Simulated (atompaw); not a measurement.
# protactinium: PAW (atompaw) pseudisation with PBEsol, scalar-relativistic reference atom.

```json
{
  "Element": "Pa (Z = 91)",
  "Generator": "atompaw 4.2.0.5",
  "Type": "PAW",
  "Functional": "PBEsol",
  "Relativity": "scalar-relativistic",
  "Frozen core": "[Xe] 4f14 5d10",
  "Valence charge": "13",
  "Reference configuration": "5f2 6s2 6p6 6d1 7s1.5 7p0 (charge +0.5)",
  "Partial waves": "6s (bound): rc 2.75 bohr; 7s (bound): rc 3.00 bohr; 6p (bound): rc 2.25 bohr; 7p (bound, empty): rc 3.00 bohr; 6d (bound): rc 3.00 bohr; 6d channel at 1.55 Ry: rc 3.00 bohr; 5f (bound): rc 3.00 bohr; 5f channel at 1.45 Ry: rc 1.50 bohr",
  "Local potential": "bessel scheme, radius 2.60 bohr",
  "Core correction": "smooth core density matched at 2.75 bohr",
  "Augmentation charge": "besselshape compensation charge, radius 2.95 bohr; PAW radius 3.00 bohr; waves and projectors: custom polynom2 7 10 vanderbiltortho"
}
```

Poles of the logarithmic derivatives, all-electron (AE) and pseudo (PS). s: poles at -3.5, 2.4 (AE) and -3.5, 1.3 (PS) Ry. p: poles at -1.6, 4.2 (AE) and -1.6, 4.3 (PS) Ry. d: poles at 0.7 (AE) and 0.7 (PS) Ry. f: poles at -0.2, 3.8 (AE) and -0.2, 4.4 (PS) Ry. Test radius 3.01 bohr.

* Cutoffs needed: 21 Ry and 45 Ry (the cutoffs (Ry, on a coarse ladder) from which the occupation-weighted sum of valence levels, in a spherical-Bessel basis at the reference potential, stays within 10 and 1 mRy of its value at 400 Ry)
* Ghost test: no extra level below or beside the all-electron valence levels (s, p, d, f tested) (spherical-Bessel basis up to 400 Ry, 20 bohr box)
* Lowest eigenvalue of the overlap operator: 0.40 (p channel)
* Overlap eigenvalues printed by atompaw (projector basis): 0.427, 1.31, 1.83, 2.55, 96.6, 1.31e+03, 3.86e+03, 4.39e+05
* Share of each valence orbital outside the PAW sphere: 6s 1 %, 7s 77 %, 6p 5 %, 7p 94 %, 6d 47 %, 5f 6 %

Run time: the atompaw run behind this took 19 s (wall time) on one thread (processor not recorded).
